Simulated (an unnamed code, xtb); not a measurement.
# Isomers of C5H6BF in order of energy

10 gas-phase structures of C5H6BF, from a drawn sample of its isomers (lower ones may exist). Each was relaxed with GFN2-xTB:

A. `BC1=CCC=C1F`, a singlet
B. `BC1=C[C@@H](F)C=C1`, a singlet
C. a singlet given by its coordinates
D. `BC1=CCC(F)=C1`, a singlet
E. `BC1=CC=C(F)C1`, a singlet
F. `B[C@H]1C=CC=C1F`, a singlet
G. `BC1=C(F)C=CC1`, a singlet
H. `BC1=CC(F)=CC1`, a singlet
I. `BC1=C(F)CC=C1`, a singlet
J. `BC1=CC=C[C@@H]1F`, a singlet

C (Å):

```yaml
atoms:
  - { symbol: C, position_ang: [-0.4680, 0.5320, 0.2595] }
  - { symbol: C, position_ang: [-1.1603, -0.0322, 1.4151] }
  - { symbol: C, position_ang: [-0.4187, 0.3457, 2.5620] }
  - { symbol: C, position_ang: [0.6603, 1.1033, 2.1368] }
  - { symbol: C, position_ang: [0.6612, 1.2279, 0.7568] }
  - { symbol: B, position_ang: [-1.8861, 1.3708, 0.7449] }
  - { symbol: F, position_ang: [1.5515, 1.6895, 2.9560] }
  - { symbol: H, position_ang: [-2.8408, 1.1959, 0.0893] }
  - { symbol: H, position_ang: [-1.7456, 2.3771, 1.3204] }
  - { symbol: H, position_ang: [-0.5470, 0.1658, -0.7483] }
  - { symbol: H, position_ang: [-1.8234, -0.8780, 1.3860] }
  - { symbol: H, position_ang: [-0.6744, 0.1320, 3.5832] }
  - { symbol: H, position_ang: [1.3639, 1.7966, 0.1768] }
```

Close contacts (Å): C1–C2 1.46, C1–C5 1.42, C1–B6 1.72, C2–C3 1.42, C2–B6 1.72, C3–C4 1.39, C4–C5 1.39, C4–F7 1.34, C1–H10 1.08, C2–H11 1.08, C3–H12 1.07, C5–H13 1.07, B6–H8 1.17, B6–H9 1.17.

Question: Which do you expect lowest at r2SCAN-D4/def2-SVP, and how would the others follow?

Answer: Calculated order at r2SCAN-D4/def2-SVP: G (0.0), E (1.9), H (3.6), I (5.0), C (6.3), A (6.5), D (8.4), F (12.1), J (12.4), B (17.7) kcal/mol. Less than 1 kcal/mol parts C and A; F and J, so the order within those pairs means little.

Energies above the lowest of each column, in kcal/mol; the last columns are at PBE-D3(BJ)/def2-SVP geometries and were run for some of them only (a dash: not run or not comparable):

```tsv
structure	GFN2-xTB	HF/STO-3G	r2SCAN-D4/def2-SVP	PBE-D3(BJ)/def2-SVP	CCSD(T)/def2-SVP + ΔMP2/def2-TZVPP
G	0.0	0.0	0.0	0.0	0.0
E	0.5	1.5	1.9	1.4	1.7
H	1.4	4.2	3.6	3.3	2.5
I	2.9	1.1	5.0	4.8	3.6
C	4.7	23.7	6.3	4.9	7.0
A	3.9	4.0	6.5	6.5	4.3
D	4.1	4.6	8.4	–	–
F	6.3	13.4	12.1	–	–
J	9.4	12.8	12.4	–	–
B	12.7	14.8	17.7	–	–
```

Every level run on G puts it lowest or level with the lowest. CCSD(T)/def2-SVP + ΔMP2/def2-TZVPP orders those it was run on as G (0.0), E (1.7), H (2.5), I (3.6), A (4.3), C (7.0) kcal/mol. Less than 1 kcal/mol parts E and H; I and A, so the order within those pairs means little. Flexible structures stand in one conformer each, not always the lowest. Frequencies (GFN2-xTB) were run for A, C, E, G, H, I alone. ΔMP2 is the change of the MP2 energy from the smaller to the larger basis.

Over these structures GFN2-xTB departs from r2SCAN-D4/def2-SVP by 1.4 kcal/mol on average once a common shift is removed. The r2SCAN-D4/def2-SVP energy: about 2.2 s on a shared host (unnamed code).

Hardware used for the timed runs behind this: 2 threads of Intel Xeon at 2.7 GHz. The machines were shared with other jobs. The unnamed code was a development build.
